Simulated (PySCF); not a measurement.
## Electron correlation in Pb (lead, neutral)

[Xe] 4f14 5d10 6s2 6p1 6d1, one real determinant (an excited configuration). All numbers are calculated (PySCF 2.14, scalar relativity by spin-free X2C-1e, in aug-cc-pVQZ-DK3 (10s9p7d4f2g, 118 functions)). Frozen: [Xe] 4f14 5d10; 4 electrons correlated.

```json
{"level": "CCSD", "correlation energy (mhartree)": "-50.74"}
{"level": "(T)", "correlation energy (mhartree)": "-2.19"}
{"level": "CCSD(T)", "correlation energy (mhartree)": "-52.93"}
```

Diagnostics: T1 = 0.025, D1 = 0.0667, largest double amplitude 0.137.

The real determinant used has ⟨L²⟩ near 8 against 12 for a pure F term, so it mixes terms. Spin-orbit coupling, absent here, splits the open shell strongly. The outer electron is Rydberg-like, and this basis confines it to a smaller radius and binds it less than a complete one would.

Cost of the coupled-cluster step: roughly 30 core-seconds, for 4 correlated electrons.

The reference is one real determinant that mixes LS terms of this configuration.
